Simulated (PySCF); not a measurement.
methylenecyclopropane (C4H6), singlet, geometry from GFN2-xTB. Base run: PBE0/3-21G run with PySCF.

The PySCF input:
```python
from pyscf import gto, scf, dft

mol = gto.Mole()
mol.atom = '''
    C    -0.00129317   -0.00275161    0.32081465
    C     0.00476049   -0.75084329   -0.93743343
    C     0.00274446    0.76681235   -0.92442470
    C    -0.00656195   -0.01396254    1.62791476
    H    -0.89706014   -1.26329903   -1.24208508
    H     0.91033734   -1.26096073   -1.23477960
    H     0.90695617    1.28435584   -1.21296218
    H    -0.90044131    1.28201754   -1.22026766
    H    -0.00762667   -0.93636207    2.18656861
    H    -0.01006437    0.89871900    2.20229818
'''
mol.basis = '3-21g'
mol.verbose = 4
mol.build()

mf = dft.RKS(mol)
mf.xc = 'pbe0'
mf.kernel()
mo_i, mo_e, stable_i, stable_e = mf.stability(internal=True, external=True, return_status=True, nroots=6, tol=1e-6)
print('internally stable:', stable_i, ' externally stable:', stable_e)
if not stable_e:
    umf = mf.to_uhf() if not hasattr(mf, 'xc') else mf.to_uks()
    umf.scf_summary = {}
    umf.kernel(umf.make_rdm1(mo_e, umf.mo_occ))
mf.analyze()
```

The bond that is stretched is that between atoms 7 and 3. A test that says stable can miss a lower solution.

The base run was repeated with changes; each row names its change, and settings that it needs were set with it.

```tsv
change	ΔE vs base (kcal/mol)	<S^2>	E after following the instability (Eh)	<S^2> there	HOMO-LUMO gap (eV)	stability test says
base	0.000	0.000	-	-	8.10	stable
bond × 1.25	17.42	0.000	-	-	7.78	stable
bond × 1.5	47.36	0.000	-	-	6.98	stable
bond × 1.8	81.0	0.000	-	-	5.57	stable
bond × 2.2	115.0	0.000	-154.72398	0.00	3.82	external instability
bond × 3.0	152.8	0.000	-154.72657	1.00	1.84	external instability
```

Where a bond breaks into two radicals, a solution with restricted orbitals usually stops being the lowest and lies too high; an unrestricted one lies lower at the price of spin contamination, which <S^2> shows.
